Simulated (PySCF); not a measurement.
Cu(C2H4)Cl, C2H4ClCu (singlet state).
SMILES: `[Cl][Cu]1<-[CH2]=[CH2]->1`

The closed-shell ground state was solved at several levels (PySCF, density fitting, gas phase, non-relativistic). Geometry: PBE0-D3(BJ)/def2-SVP; no solvent, vibrations or thermal averaging.

```json
{"level": "PBE/pcSseg-1 (pcSseg-2 on Cu)", "basis functions": "151", "total energy (Eh)": "-2178.8820", "HOMO (eV)": "-5.86", "LUMO (eV)": "-2.87", "gap (eV)": "2.99", "dipole (D)": "5.57"}
{"level": "PBE0/pcSseg-1 (pcSseg-2 on Cu)", "basis functions": "151", "total energy (Eh)": "-2178.9113", "HOMO (eV)": "-7.22", "LUMO (eV)": "-2.00", "gap (eV)": "5.22", "dipole (D)": "6.30"}
{"level": "PBE0/def2-SVPD", "basis functions": "133", "total energy (Eh)": "-2178.4806", "HOMO (eV)": "-7.39", "LUMO (eV)": "-2.16", "gap (eV)": "5.23", "dipole (D)": "6.45"}
```

(1) Estimate the row for B3LYP/pcSseg-1 (pcSseg-2 on Cu), a basis of 151 functions; the other rows only guide the guess.

(2) In the pcSseg-1 (pcSseg-2 on Cu) basis, how does the gap go with the fixed share of exact exchange?

(3) How far do the dipole and the HOMO energy spread over the levels?

Results:

(1) Total energy -2179.4833 Eh, HOMO -6.93 eV, LUMO -2.19 eV, gap 4.74 eV, dipole 6.16 D.

(2) PBE (0 %) 2.99 eV; B3LYP (20 %) 4.74 eV; PBE0 (25 %) 5.22 eV. Each rise in the share widens the gap here.

(3) The dipole runs from 5.57 to 6.45 D (mean 6.12 D) and the HOMO from -7.39 to -5.86 eV.

Wall times with 8 atoms in the input: B3LYP/pcSseg-1 Cu:pcSseg-2 NMR shielding, 10 s; PBE0/pcSseg-1 Cu:pcSseg-2 NMR shielding, 13 s; TDDFT PBE0/def2-SVPD, 13 s; PBE/pcSseg-1 Cu:pcSseg-2 NMR shielding, 18 s. They ran on one thread (processor not recorded). Each time covers all that its run computed.
